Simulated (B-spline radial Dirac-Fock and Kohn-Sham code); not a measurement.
# Auger parameter of bohrium: the K level and its strongest K-LL line

These are calculated numbers from a radial B-spline solver; the model is Dirac-Fock (average of configuration) total-energy differences with a finite nucleus, the Breit interaction including its frequency dependence, and self-energy and vacuum-polarisation corrections. The modified Auger parameter α′ is the binding energy plus the kinetic energy of the Auger electron; it does not depend on the energy zero. For free ions it tends to fall with charge, since less charge screens the final holes.

| species | configuration | binding 1s (eV) | Auger line | kinetic (eV) | α′ (eV) |
| --- | --- | --- | --- | --- | --- |
| Bh | [Rn] 5f14 6d5 7s2 | 168842.0 | L1L2 J=1 | 101879.1 | 270721.1 |
| Bh⁺ | [Rn] 5f14 6d4 7s2 | 168852.7 | L1L2 J=1 | 101866.5 | 270719.2 |
| Bh²⁺ | [Rn] 5f14 6d4 7s1 | 168862.5 | L1L2 J=1 | 101855.8 | 270718.3 |
| Bh³⁺ | [Rn] 5f14 6d4 | 168873.1 | L1L2 J=1 | 101844.4 | 270717.5 |
| Bh⁴⁺ | [Rn] 5f14 6d3 | 168887.1 | L1L2 J=1 | 101829.1 | 270716.2 |
| Bh⁵⁺ | [Rn] 5f14 6d2 | 168902.0 | L1L2 J=1 | 101812.9 | 270714.9 |
| Bh⁶⁺ | [Rn] 5f14 6d1 | 168917.8 | L1L2 J=1 | 101795.8 | 270713.6 |
| Bh⁷⁺ | [Rn] 5f14 | 168934.4 | L1L2 J=1 | 101778.0 | 270712.4 |

Run times: of two of the runs behind this, the shorter took 41 s of wall time and the longer 84 s, on one thread of Intel Xeon 6975P-C (Granite Rapids) or Intel Xeon Platinum 8375C (Ice Lake). The hosts were shared with other jobs, which can slow a run.
